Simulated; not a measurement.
Reactions of C$_{3}$H$_{5}$ClS (`C=C(Cl)SC`).

Calculated with an electronic-structure code (gas phase, PBE0-D4/def2-TZVP geometries, no zero-point term in ΔE). CCSD(T)/CBS is the MP2 limit (def2-TZVPP, def2-QZVPP) plus CCSD(T) − MP2 in def2-TZVPP, frozen cores. This one scheme is used for every species, atoms too. For atomizations the MP2-based limit and the directly extrapolated one differ by several kJ/mol either way, and by 10 to 25 for some Ge, Se and Sn compounds, so smaller differences from it don't rank the levels. Functionals use def2-TZVPP. No spin–orbit coupling; open shells (•) take unrestricted orbitals. Spin–orbit coupling would lower the free atoms: a little for C, Cl, S. One conformer a species, not always the lowest.

```
                                                  reaction  CCSD(T)/CBS(def2) (kcal/mol)
              `C=C(Cl)SC` + ethanol → `C=C(Cl)OCC` + CH₃SH                           4.3
`C=C(Cl)SC` + `[F][AlH][SH]` → `C[S][AlH][F]` + `C=C(S)Cl`                           5.4
              `C=C(Cl)SC` → `[CH2]` (triplet) + `C=C(S)Cl`                         104.5
                          `C=C(Cl)SC` + H₂ → `C=CSC` + HCl                             ?
                      `C=C(Cl)SC` → 3 C• + Cl• + 5 H• + S•                         895.7
                `C=C(Cl)SC` + SiH₄ → `C=C([SiH3])SC` + HCl                             ?
                    `C=C(Cl)SC` + H₂S → `C=C(S)Cl` + CH₃SH                           3.8
   `C=C(Cl)SC` + `O[SiH](F)S` → `CO[SiH](F)S` + `C=C(S)Cl`                          14.8
```

Q: Fill in the missing values. (Best estimate.)

A: Computed: `C=C(Cl)SC` + H₂ → `C=CSC` + HCl: -18.1 kcal/mol; `C=C(Cl)SC` + SiH₄ → `C=C([SiH3])SC` + HCl: -13.8 kcal/mol.

Largest T1 diagnostic: 0.012, for `C=C([SiH3])SC`.

Wall times of runs on species here (2 to 13 atoms): PBE0-D4/def2-TZVPP single point (16 runs), 0.05 to 7 s each on 2 to 4 threads, plus one NVIDIA H100 GPU for one of the runs; PBE0-D4/def2-TZVP vibrational analysis (14 runs), 0.15 s to 3 min each on 2 to 4 threads. They ran on various AMD EPYC, Arm Neoverse and Intel Xeon processors (where recorded). Some hosts and some GPUs were shared, and the program was a development build.
